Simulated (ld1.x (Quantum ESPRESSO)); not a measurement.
**Plane-wave convergence, RRKJ potential for Tm (Z = 69)**

```
Element                 : Tm (Z = 69)
Generator               : ld1.x (Quantum ESPRESSO) 7.5
Type                    : norm-conserving RRKJ (Kleinman–Bylander form)
Functional              : PBE
Relativity              : scalar-relativistic
Frozen core             : [Kr] 4d10
Valence charge          : 23
Reference configuration : 4f13 5s2 5p6 5d0 6s0 6p0 (charge +2)
Partial waves           : 5s (bound): rc 1.60 bohr; 5p (bound): rc 2.05 bohr; 5d (bound, empty): rc 2.00 bohr; 4f (bound): rc 1.25 bohr
Local potential         : all-electron potential smoothed inside 1.35 bohr (lloc = -2)
Core correction         : none
rho0                    : 0.02
```

The pseudo-atom Hamiltonian at the reference potential is diagonalised in spherical Bessel functions j_l(qr) that vanish at 20 bohr, with q² up to the cutoff. All-electron valence levels (Ry): 5s -4.9984, 6s -1.1075, 5p -3.0474, 6p -0.7624, 5d -0.9872, 4f -1.2902.

Q: How do the lowest levels (Ry) of each channel move with the cutoff, and are there ghosts?

A:

```tsv
cutoff (Ry)	s #1	s #2	p #1	p #2	p #3	d #1	f #1	Σ f·Δε (mRy)
8	-4.5339	-1.0676	-2.8683	-0.7278	-0.3311	-0.8961	-0.2861	15057.1
15	-4.7091	-1.0793	-3.0439	-0.7660	-0.3429	-0.9769	-0.2876	13634.5
25	-4.9440	-1.1086	-3.0460	-0.7674	-0.3434	-0.9863	-0.2882	13143.8
35	-4.9927	-1.1158	-3.0473	-0.7674	-0.3435	-0.9868	-0.2885	13034.1
50	-4.9952	-1.1162	-3.0474	-0.7674	-0.3435	-0.9872	-0.2891	13022.0
70	-4.9982	-1.1166	-3.0474	-0.7674	-0.3435	-0.9872	-0.2914	12985.5
100	-4.9984	-1.1167	-3.0474	-0.7674	-0.3435	-0.9872	-0.9048	5010.8
140	-4.9985	-1.1167	-3.0474	-0.7674	-0.3435	-0.9872	-1.2849	69.5
180	-4.9985	-1.1167	-3.0474	-0.7674	-0.3435	-0.9872	-1.2884	24.1
260	-4.9985	-1.1167	-3.0474	-0.7674	-0.3435	-0.9872	-1.2901	1.8
400	-4.9985	-1.1167	-3.0474	-0.7674	-0.3435	-0.9872	-1.2902	0.0
```

Result: no extra level below or beside the all-electron valence levels (s, p, d, f tested); 10 mRy is reached at 200 Ry and 1 mRy at 300 Ry.

No test is counted, since the test run did not reproduce the reference configuration.

The run behind this took 5.3 s (wall time) on one thread (processor not recorded).
